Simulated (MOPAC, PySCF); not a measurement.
Ge6Si4H16 zinc-blende nanodot `[GeH2]1[SiH]2[GeH2][SiH]3[GeH2][SiH]1[GeH2][SiH]([GeH2]2)[GeH2]3`, neutral singlet in the gas phase. The geometry has Td symmetry (within 0.05 Å) and had no frequency check at the DFT level, so a distortion to lower symmetry isn't ruled out.

Cartesian coordinates (Å):
```xyz
26

Ge    -2.7699    -0.0010     0.0016
Si    -1.3879    -1.3876    -1.3878
Ge    -0.0003    -2.7701     0.0001
Si     1.3881    -1.3881     1.3878
Ge     0.0015     0.0009     2.7702
Si    -1.3874     1.3879     1.3882
Ge    -0.0009     2.7702    -0.0011
Si     1.3881     1.3879    -1.3878
Ge    -0.0005     0.0007    -2.7701
Ge     2.7703    -0.0007    -0.0006
H     -3.6885     0.8876    -0.8863
H     -3.6844    -0.8915     0.8918
H     -2.2604    -2.2598    -2.2601
H      0.8888    -3.6873    -0.8887
H     -0.8901    -3.6860     0.8895
H      2.2605    -2.2606     2.2599
H      0.8919     0.8907     3.6853
H     -0.8871    -0.8875     3.6883
H     -2.2596     2.2603     2.2607
H      0.8870     3.6892     0.8870
H     -0.8914     3.6843    -0.8917
H      2.2605     2.2603    -2.2602
H      0.8880    -0.8883    -3.6878
H     -0.8902     0.8907    -3.6855
H      3.6879     0.8880     0.8883
H      3.6859    -0.8902    -0.8907
```
Charge 0, spin multiplicity 1.

All levels are single points at this geometry (PBE-D3(BJ)/def2-SVP); Pople sets use spherical d functions. Orbital energies aren't observables, and empty levels follow the basis.

B3LYP/6-31G* in PySCF gives HOMO (eV) = -7.35.

**Question.** Estimate the HOMO (eV) from each of these levels: PBE-D3(BJ)/def2-SVP in PySCF; PBE0-D3(BJ)/def2-SVP in PySCF; HF/6-31G* in PySCF; PM3 in MOPAC; PM7 in MOPAC.

**Answer.** 
| level | HOMO (eV) |
|---|---|
| PBE-D3(BJ)/def2-SVP in PySCF | -6.64 |
| PBE0-D3(BJ)/def2-SVP in PySCF | -7.70 |
| HF/6-31G* in PySCF | -9.81 |
| PM3 in MOPAC | -10.03 |
| PM7 in MOPAC | -9.89 |
